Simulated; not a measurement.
`COB(Br)C(C)C`, relaxed with RKS PBE-D4/def2-SVP in the Gaussian-basis code of the program from a rough embedded geometry. The force threshold is 0.03 eV/Å; the program also tests the step.

Total charge 0; spin multiplicity 1.

Start:

```xyz
17

C    -2.466    0.693    0.407
O    -1.519    1.392   -0.271
B    -0.236    0.943    0.260
Br    0.675    1.889    1.706
C     0.544   -0.303   -0.461
C     1.859    0.165   -1.089
C     0.772   -1.441    0.502
H    -2.500    0.896    1.474
H    -3.515    1.083    0.005
H    -2.473   -0.378    0.222
H    -0.109   -0.635   -1.295
H     2.578    0.533   -0.315
H     1.649    0.990   -1.791
H     2.332   -0.654   -1.611
H     1.239   -2.293    0.017
H     1.400   -1.105    1.325
H    -0.231   -1.778    0.915
```

| step | energy (eV) | largest force (eV/Å) | largest move (Å) |
| --- | --- | --- | --- |
| 1 | -77049.1024 | 3.746 | 0.000 |
| 2 | -77049.5634 | 1.770 | 0.091 |
| 3 | -77049.6816 | 0.624 | 0.102 |
| 4 | -77049.7264 | 0.529 | 0.077 |
| 5 | -77049.8090 | 0.694 | 0.193 |
| 6 | -77049.8934 | 1.082 | 0.195 |
| 7 | -77049.9821 | 1.200 | 0.191 |
| 8 | -77050.1051 | 0.229 | 0.200 |
| 9 | -77050.1175 | 0.204 | 0.107 |
| 10 | -77050.1260 | 0.223 | 0.076 |
| 11 | -77050.1293 | 0.056 | 0.055 |
| 12 | -77050.1296 | 0.017 | 0.011 |

End:

```xyz
17

C    -2.512    0.595    0.242
O    -1.392    1.311    0.739
B    -0.092    1.009    0.521
Br    1.152    2.194    1.455
C     0.477   -0.209   -0.322
C     1.710    0.135   -1.172
C     0.775   -1.371    0.652
H    -3.043    0.117    1.092
H    -3.205    1.313   -0.242
H    -2.232   -0.188   -0.492
H    -0.328   -0.551   -1.013
H     2.550    0.476   -0.532
H     1.502    0.946   -1.899
H     2.057   -0.752   -1.744
H     1.151   -2.261    0.104
H     1.553   -1.078    1.388
H    -0.123   -1.685    1.223
```

Hardware: 2 threads of an AMD EPYC 7R13 on a shared host and a share of an NVIDIA H100 80 GB. Wall time 36 s, peak host memory 0.83 GiB.
